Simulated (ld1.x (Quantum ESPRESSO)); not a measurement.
## Building the ultrasoft potential for platinum (Pt) (LDA (PZ), scalar-relativistic).

The input file (ld1.x (Quantum ESPRESSO) 7.5):

```
&input
   title='Pt', zed=78., rel=1, dft='PZ', iswitch=3,
   config='[Xe] 4f14 5d8 6s2 6p0',
   nld=3, rlderiv=3.40, eminld=-3.0, emaxld=5.0, deld=0.02
 /
 &inputp
   pseudotype=3, tm=.true., lloc=-1, rcloc=2.10,
   nlcc=.true., new_core_ps=.true., rcore=1.35,
   which_augfun='PSQ', rmatch_augfun=1.45,
   file_pseudopw='Pt.UPF', file_wfcaegen='ae.wfc', file_wfcncgen='nc.wfc', file_beta='beta', file_chi='chi', file_wfcusgen='us.wfc'
 /
6
6S  1  0   2.00   0.00  2.05  2.40  0.0
6S  1  0   0.00   0.50  2.05  2.40  0.0
6P  2  1   0.00   0.00  2.95  3.15  0.0
6P  2  1   0.00   2.00  2.95  3.15  0.0
5D  3  2   8.00   0.00  1.85  1.95  0.0
5D  3  2   0.00   3.00  1.85  1.95  0.0
 &test
   configts(1)='5d8 6s2 6p0'
 /
```

Command:

```bash
ld1.x < Pt.in > Pt.out
```

The program printed (shortened: banner, matrices, multipoles, cross overlaps and the repeated all-electron block are left out):

```
[... start of the log left out ...]
     s(4D/4D) =  1.000000  <r> =   0.4685  <r2> =    0.2538  r(max) =   0.4193
     s(4F/4F) =  1.000000  <r> =   0.5160  <r2> =    0.3244  r(max) =   0.3842
     s(5D/5D) =  1.000000  <r> =   1.6385  <r2> =    3.2272  r(max) =   1.2439
     s(6S/6S) =  1.000000  <r> =   2.8082  <r2> =    9.0408  r(max) =   2.3240
     s(6P/6P) =  1.000000  <r> =   4.4182  <r2> =   23.2444  r(max) =   3.3814

     ------------------------ End of All-electron run ------------------------

     --------------------- Generating US pseudopotential ---------------------

      Generating local potential from pseudized AE potential:
      Matching radius rcloc =   2.1000

      Local pseudo, rcloc= 2.103 Estimated cut-off energy=     5.72 Ry

      Computing core charge for nlcc:

       r > 1.36 : true rho core
      Core charge pseudized with two Bessel functions
      Integrated core pseudo-charge :  15.68
      Wfc-us  6S rcutus= 2.383  Estimated cut-off energy=     7.90 Ry
      Wfc-us  6S rcutus= 2.383  Estimated cut-off energy=     9.57 Ry
      Wfc-us  6P rcutus= 3.137  Estimated cut-off energy=     7.51 Ry
      Wfc-us  6P rcutus= 3.137  Estimated cut-off energy=    13.72 Ry
      Wfc-us  5D rcutus= 1.951  Estimated cut-off energy=    30.60 Ry
      Wfc-us  5D rcutus= 1.951  Estimated cut-off energy=    55.38 Ry

     Q pseudized with Bessel functions
     Expected ecutrho=     194.6432 due to l1=  2   l2=  2

 %%%%%%%%%%%%%%%%%%%%%%%%%%%%%%%%%%%%%%%%%%%%%%%%%%%%%%%%%%%%%%%%%%%%%%%%%%%%%%
     Error in routine chargeps (1):
     negative rho
 %%%%%%%%%%%%%%%%%%%%%%%%%%%%%%%%%%%%%%%%%%%%%%%%%%%%%%%%%%%%%%%%%%%%%%%%%%%%%%

     stopping ...
```

The run stopped because the spherical valence density built from the smooth waves and the augmentation charge turned negative at some radius.

The run took about 0.17 s on one core of a shared server CPU.
